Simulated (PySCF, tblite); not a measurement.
Isomers of C3H12BPSi. Computed with GFN2-xTB (tblite): harmonic, unscaled wavenumbers at the GFN2-xTB geometry, gas phase. The method is semi-empirical: single wavenumbers can be off by several per cent or more. Modes of hydrogen on boron, phosphorus and silicon can be 10 to 20 % off. One conformer each.

Electronic energies: PBE0-D3(BJ)/def2-SVP at its own geometries (PySCF, gas phase).

```csv
SMILES,"electronic energy, lowest = 0 (kJ/mol)"
BP[SiH2]CCC,60.8
CCCBP[SiH3],48.0
CCB(C)P[SiH3],0.0
CC[C@H]([SiH3])BP,71.9
```

**Question.** How do GFN2-xTB zero-point energies change the relative energies?

**Answer.** 
```tsv
SMILES	ZPE (kJ/mol)	of it from modes above 1550 cm⁻¹	electronic (kJ/mol)	with ZPE, lowest = 0 (kJ/mol)	lowest mode (cm⁻¹)	rings
CCB(C)P[SiH3]	363.9	197.4	0.0	0.0	31	0
CCCBP[SiH3]	364.6	194.7	48.0	48.7	25	0
BP[SiH2]CCC	366.6	197.3	60.8	63.4	37	0
CC[C@H]([SiH3])BP	358.6	191.3	71.9	66.6	67	0
```

The zero-point energies span 8.0 kJ/mol, from `CC[C@H]([SiH3])BP` to `BP[SiH2]CCC`. The order is unchanged.

**Question.** And how do the electronic energies of GFN2-xTB itself compare?

**Answer.** `CCB(C)P[SiH3]` 13.1; `CCCBP[SiH3]` 0.0; `BP[SiH2]CCC` 7.7; `CC[C@H]([SiH3])BP` 35.2 kJ/mol, lowest = 0. Against the energies above, taken from the same isomer `CCB(C)P[SiH3]`, the largest difference is 66.2 kJ/mol. The two levels were optimised apart and needn't hold the same conformer.

**Question.** What do entropy and thermal enthalpy add at 298.15 K and 1 bar (rigid rotor, harmonic oscillator, one conformer each)?

**Answer.** 
| SMILES | point group | symmetry number | S (J/(mol K)) | H − H(0) (kJ/mol) | ZPE + H − H(0) − TS (kJ/mol) |
| --- | --- | --- | --- | --- | --- |
| CCB(C)P[SiH3] | C1 | 1 | 437.6 | 31.41 | 264.9 |
| CCCBP[SiH3] | C1 | 1 | 428.4 | 29.74 | 266.6 |
| BP[SiH2]CCC | C1 | 1 | 423.1 | 29.82 | 270.3 |
| CC[C@H]([SiH3])BP | C1 | 1 | 409.8 | 29.39 | 265.8 |

Wall times with 18 atoms in the input: PBE0-D3(BJ)/def2-SVP geometry optimisation in PySCF (4 runs), 50 s to 2.5 min each. They ran on one thread of Arm Neoverse V1 or Intel Xeon 6975P-C. Each time covers all that its run computed. The hosts were shared with other jobs, which can slow a run.
